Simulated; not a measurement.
Results of a calculation; reference values are marked as such.
All-electron atom: the neptunium ion Np24+ in [Xe] 4f14 5d1. Code: a radial shooting solver on a logarithmic mesh with Libxc functionals. Model: scalar-relativistic Kohn-Sham, LDA (Slater exchange, VWN5 correlation), spin-polarised, spherical densities, finite nucleus; open shells are filled with parallel spins first (spin-orbit coupling, left out, can overturn this in heavy ions); Fermi nuclear charge, rms radius 5.7436 fm.

X-ray form factor f0, the Fourier transform of the density (f0(0) = 69):

| sin(theta)/lambda (1/angstrom) | f0 (electrons) |
|---|---|
| 0.05 | 68.829 |
| 0.1 | 68.320 |
| 0.15 | 67.489 |
| 0.2 | 66.360 |
| 0.25 | 64.963 |
| 0.3 | 63.335 |
| 0.4 | 59.554 |
| 0.5 | 55.350 |
| 0.6 | 51.031 |
| 0.8 | 42.907 |
| 1 | 36.115 |
| 1.25 | 29.499 |
| 1.5 | 24.468 |
| 2 | 17.854 |

The calculation behind this needed 0.28 s of wall time on one thread (processor not recorded).
